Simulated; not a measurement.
Consider the redistribution: `C[O][In]([Cl])[Br]` + `O[SiH](O)CCl` → `C[O][In]([OH])[Br]` + `O[SiH](Cl)CCl`.

Gas-phase electronic energies from the program, PBE0-D4/def2-TZVP geometries. CBS: MP2 limit from def2 TZ/QZ plus the TZ coupled-cluster correction, frozen cores. DFT in def2-TZVPP. B3LYP here is the variant with VWN-RPA as its local correlation; programs differ in this. Elements past krypton have def2 core potentials. For Br, In outer-core shells are correlated without core-valence functions, which leaves a few kJ/mol of doubt a bond. Scalar relativity is left out up to krypton. One conformer a species, not always the lowest.

`C[O][In]([Cl])[Br]`:

Cartesian coordinates in Å:
```
C -0.437 0.196 -1.306
O 0.307 -0.703 -0.514
In 0.585 -0.422 1.404
Cl 1.730 -2.004 2.607
Br -0.270 1.625 2.432
H 0.109 0.377 -2.238
H -1.411 -0.237 -1.557
H -0.613 1.167 -0.827
```

`O[SiH](O)CCl`:

```xyz
10

O     0.902    0.478   -1.438
Si    0.622    0.287    0.166
O     0.445    1.773    0.823
C    -0.929   -0.752    0.387
Cl   -0.677   -2.286   -0.508
H     0.783   -0.300   -1.988
H     1.738   -0.370    0.881
H     0.058    2.458    0.276
H    -1.819   -0.277   -0.027
H    -1.123   -1.010    1.428
```

`C[O][In]([OH])[Br]`:

```xyz
9

C    -0.867   -0.903    1.132
O     0.072    0.099    0.823
In    0.558    0.587   -1.020
O     1.921    1.974   -1.296
Br   -0.555   -0.525   -2.887
H    -1.614   -0.498    1.825
H    -0.369   -1.747    1.624
H    -1.401   -1.295    0.257
H     2.255    2.307   -0.458
```

`O[SiH](Cl)CCl`:

```xyz
9

O     1.843   -0.120    0.107
Si    0.350   -0.111    0.755
Cl   -0.236   -1.984    1.349
C    -0.909    0.497   -0.496
Cl   -0.683   -0.405   -2.022
H     1.935   -0.536   -0.754
H     0.401    0.760    1.946
H    -0.765    1.556   -0.718
H    -1.936    0.343   -0.166
```

| level | ΔE (kJ/mol) |
| --- | --- |
| PBE-D4 | 78.0 |
| ωB97M-V | 89.2 |
| B3LYP | 91.9 |
| SCS-MP2/def2-QZVPP | 86.7 |

(1) What does CCSD(T)/CBS give? (Best estimate.)

Largest T1 diagnostic among the species: 0.015.

Answers

(1) The calculation gave: +86.5 kJ/mol. The listed levels differ from it by -8.5, 2.7, 5.4, 0.2 kJ/mol.

In def2-TZVPP, CCSD(T) changes the Hartree–Fock value by −24.4 kJ/mol (the triples alone add −3.9 kJ/mol) and MP2 changes it by −27.5 kJ/mol. From PBE to PBE0 (25 % exact exchange), in def2-TZVPP and without D4, ΔE moves by +9.5 kJ/mol.

CCSD(T)/CBS has its own doubt, a few kJ/mol and more with outer-core shells, so smaller differences from it don't rank the levels.

Wall-clock times of runs on species here (8 to 10 atoms): PBE-D4/def2-TZVPP single point (4 runs), 2 to 4.2 s each on 2 to 4 threads; PBE0-D4/def2-TZVPP single point (4 runs), 2.5 to 8 s each on 2 to 4 threads; B97M-V/def2-TZVPP single point, 16 s on 2 threads; wB97M-V/def2-TZVPP single point (4 runs), 7.5 to 21 s each on 2 to 4 threads; CCSD(T)/def2-TZVPP single point (4 runs), 3.9 s to 3.4 min each on 2 to 4 threads, plus one NVIDIA H100 GPU for 2 of the runs; PBE0-D4/def2-TZVP vibrational analysis, 2.2 min on one NVIDIA H100 GPU, with 2 threads. They ran on AMD EPYC 7R13 or Arm Neoverse N1. The hosts and some GPUs were shared with other jobs. The program was a development build.
